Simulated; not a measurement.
Be II, 3 electrons, occupied as [He] 2s1.

Calculated with a radial shooting solver on a logarithmic mesh with Libxc functionals: non-relativistic Kohn-Sham, LDA (Slater exchange, VWN5 correlation), spin-polarised, spherical densities, point nucleus; open shells are filled with parallel spins first.

Energy parts (hartree):
| part | energy |
|---|---|
| total | -14.11551 |
| kinetic | 14.00316 |
| electron-nucleus | -31.58506 |
| Hartree | 5.78264 |
| exchange-correlation | -2.31625 |

Orbitals (lengths in bohr, moments of r in powers of bohr):
\begin{tabular}{lrrr}
orbital & occ. & eigenvalue (hartree) & <r^2> \\ \hline
1s up & 1 & -4.28015 & 0.2453 \\
1s down & 1 & -4.26187 & 0.2440 \\
2s up & 1 & -0.52548 & 6.027 \\
2s down & 0 & -0.44255 & 6.701 \\
2p up & 0 & -0.38293 & 6.612 \\
2p down & 0 & -0.30761 & 7.853 \\
3s up & 0 & -0.13455 & 43.15 \\
3s down & 0 & -0.12238 & 49.64 \\
\end{tabular}

The highest occupied level is 2s up at -14.299 eV. The electron density at the nucleus is 34.54 e/bohr^3. The density falls to 0.001 e/bohr^3 at r = 3.45 bohr. Virial ratio -V/T = 2.00802. Summed over all electrons, <r^2> = 6.517 bohr^2, which gives a Langevin (diamagnetic) susceptibility term of -5.16 x 10^-6 cm^3/mol. The spin density at the nucleus is 0.9791 e/bohr^3 (1s 0.0141, 2s 0.9650), a Fermi contact field of 51.3 T. For comparison, the ionisation energy in NIST's Atomic Spectra Database is 18.211 eV (measured). In exact Kohn-Sham theory the highest level is minus the ionisation energy, but local and semilocal functionals leave it too shallow, through self-interaction and a potential that decays too fast; potentials with the right tail come closer. Spin moment in Bohr magnetons: 1.

Run on one thread of a shared host, so times are rough (Arm Neoverse V2): 0.05 s of CPU time, 0.05 s wall, 13 iterations on 2476 mesh points.
